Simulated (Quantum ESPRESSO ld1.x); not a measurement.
The numbers below are computed, except where a source is named.
U IV, 89 electrons, occupied as [Rn] 5f2 7p1 (not the ground configuration). Level of theory: scalar-relativistic Kohn-Sham, PW91, spin-unpolarised, spherical densities, point nucleus (ld1.x of Quantum ESPRESSO 7.5).

Radial electron density D(r) = 4 pi r^2 rho(r):

```
   r/bohr * D(r) (the largest magnitude, 180, reaches the edge; | marks zero)
 0.001946 |              *
 0.002284 |                 *
 0.002659 |                    *
  0.00312 |                        *
 0.003662 |                           *
 0.004297 |                               *
 0.005043 |                                  *
 0.005918 |                                     *
 0.006889 |                                       *
 0.008085 |                                        *
 0.009487 |                                       *
  0.01113 |                                      *
  0.01307 |                                     *
  0.01533 |                                   *
  0.01799 |                                   *
  0.02095 |                                    *
  0.02458 |                                        *
  0.02885 |                                             *
  0.03385 |                                                   *
  0.03972 |                                                      *
  0.04662 |                                                      *
  0.05427 |                                                  *
  0.06369 |                                             *
  0.07474 |                                           *
   0.0877 |                                             *
   0.1029 |                                                  *
   0.1208 |                                                    *
   0.1406 |                                                *
    0.165 |                                       *
   0.1936 |                                *
   0.2272 |                                *
   0.2667 |                                    *
   0.3129 |                                     *
   0.3643 |                              *
   0.4275 |                     *
   0.5017 |              *
   0.5887 |            *
   0.6909 |           *
   0.8108 |         *
   0.9514 |      *
    1.108 |    *
      1.3 |   *
    1.525 |  *
     1.79 | *
    2.101 |*
    2.465 |*
     2.87 *
    3.368 *
    3.952 *
    4.638 *
    5.442 *
    6.387 *
    7.435 *
    8.725 *
```

D(r) has 4 maxima, at r = 0.00855, 0.0423, 0.118, 0.291 bohr, and minima at 0.0173, 0.0747, 0.208 bohr, inside which lie 1.84, 10.84, 30.03 electrons.

Cost: the calculation behind this took 1.1 s (wall time) on one thread (processor not recorded).
